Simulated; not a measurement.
C2H6AlFO can be A, `CC[O][AlH][F]`, or B, `C[CH2][Al]([OH])[F]`.

Program: an electronic-structure code. Geometries: PBE0-D4/def2-TZVP. ΔE: electronic, gas phase. CBS: MP2 limit from def2 TZ/QZ plus the TZ coupled-cluster correction, frozen cores. Functionals use def2-TZVPP. B3LYP here is the variant with VWN-RPA as its local correlation; programs differ in this. Each species was taken in one conformer, which may not be the lowest.

Which isomer does CCSD(T)/CBS put lower? Give the gap. (An estimate is asked.)

Computed: B, by 82.2 kJ/mol.

Give E(B) − E(A) in kJ/mol with LDA (SPW92), B3LYP-D4, ωB97M-V, BLYP-D4, PBE-D4, r2SCAN-D4, B3LYP. (An estimate is asked.)

Computed: LDA (SPW92) -77.1, B3LYP-D4 -75.4, ωB97M-V -80.2, BLYP-D4 -75.1, PBE-D4 -81.2, r2SCAN-D4 -80.5, B3LYP -74.6. None reverses the order clearly.

Does the order hold for the free energy at 298.15 K (harmonic terms from PBE0-D4)? (Estimate.)

Computed: Yes: G(B) − G(A) = -79.1 kJ/mol, for one conformer each. Modes under 60 cm⁻¹, often nearly free rotors, make the harmonic entropy too high.

Largest T1 diagnostic: 0.012.

At CCSD(T), def2-SVP lies +20.4 kJ/mol from the extrapolated value and def2-TZVPP +3.2 kJ/mol. In def2-TZVPP, CCSD(T) changes the Hartree–Fock value by −18.3 kJ/mol (the triples alone add −1.4 kJ/mol) and MP2 changes it by −24.8 kJ/mol.

Wall-clock times of runs on species here (11 atoms): BLYP-D4/def2-TZVPP single point (2 runs), 1.4 to 1.7 s each; r2SCAN-D4/def2-TZVPP single point (2 runs), 2.9 to 3.5 s each; wB97M-V/def2-TZVPP single point (2 runs), 6.5 to 8.5 s each; PBE0-D4/def2-TZVP vibrational analysis (2 runs), 97 s to 1.8 min each. They ran on 4 threads of Arm Neoverse V2 or Intel Xeon Platinum 8488C. The hosts were shared, and the program was a development build.
